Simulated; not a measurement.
Reactions of CH8AlClSi2 (`C[SiH](Cl)[SiH2][AlH2]`).

Calculated with an electronic-structure code (gas phase, PBE0-D4/def2-TZVP geometries, no zero-point term in ΔE). CCSD(T)/CBS is the MP2 limit (def2-TZVPP, def2-QZVPP) plus CCSD(T) − MP2 in def2-TZVPP, frozen cores. This one scheme is used for every species, atoms too. No spin–orbit coupling; open shells (•) take unrestricted orbitals. Spin–orbit coupling would lower the free atoms: a little for Al, C, Cl, Si. For Se, Ti outer-core shells are correlated without core-valence functions, so the limit isn't a true one: a few kJ/mol of doubt a bond, and 10 to 20 or more in all where bonds break to atoms. Scalar relativity is left out up to krypton. One conformer a species, not always the lowest. Close contacts that the SMILES don't draw, and that count in the energies: Al···Cl 2.52 Å in `C[SiH](Cl)[SiH2][AlH2]`; Cl···Al 2.53 Å in `[AlH2][SiH2][SiH2]Cl`; Al···S 2.52 Å in `C[SiH](S)[SiH2][AlH2]`.

(1) Order these by ΔE at CCSD(T)/CBS, lowest first. (Estimate.)
A. `C[SiH](Cl)[SiH2][AlH2]` + `[OH][Ti]([F])([Cl])[SeH]` → `C[O][Ti]([F])([Cl])[SeH]` + `[AlH2][SiH2][SiH2]Cl`
B. `C[SiH](Cl)[SiH2][AlH2]` + H₂O → `C[SiH](Cl)[SiH2]O` + `[AlH3]`
C. `C[SiH](Cl)[SiH2][AlH2]` → `C[Si]([AlH2])([SiH3])Cl`
D. `C[SiH](Cl)[SiH2][AlH2]` → Al• + C• + Cl• + 8 H• + 2 Si•
E. `C[SiH](Cl)[SiH2][AlH2]` + CH₄ → `C[SiH2][SiH](C)Cl` + `[AlH3]`
F. `C[SiH](Cl)[SiH2][AlH2]` + H₂ → `C[SiH2][SiH2][AlH2]` + HCl
G. `C[SiH](Cl)[SiH2][AlH2]` → `[AlH2][SiH3]` + `C[Si]Cl`
H. `C[SiH](Cl)[SiH2][AlH2]` + H₂S → `C[SiH](S)[SiH2][AlH2]` + HCl

Largest T1 diagnostic: 0.023, for `[OH][Ti]([F])([Cl])[SeH]`.

Results:

(1) B (-8.2 kcal/mol), H (+4.7 kcal/mol), C (+8.8 kcal/mol), E (+11.9 kcal/mol), A (+19.8 kcal/mol), F (+25.6 kcal/mol), G (+53.9 kcal/mol), D (+967.5 kcal/mol).

Wall times of runs on species here (2 to 14 atoms): PBE0-D4/def2-TZVPP single point (17 runs), 0.05 to 7.5 s each on 2 to 4 threads, plus one NVIDIA H100 GPU for 2 of the runs; PBE0-D4/def2-TZVP relaxation (17 runs), 0.15 s to 5.1 min each on 2 to 4 threads, plus one NVIDIA H100 GPU for 3 of the runs. They ran on various AMD EPYC, Arm Neoverse and Intel Xeon processors (where recorded). Some hosts and some GPUs were shared with other jobs. The program was a development build.
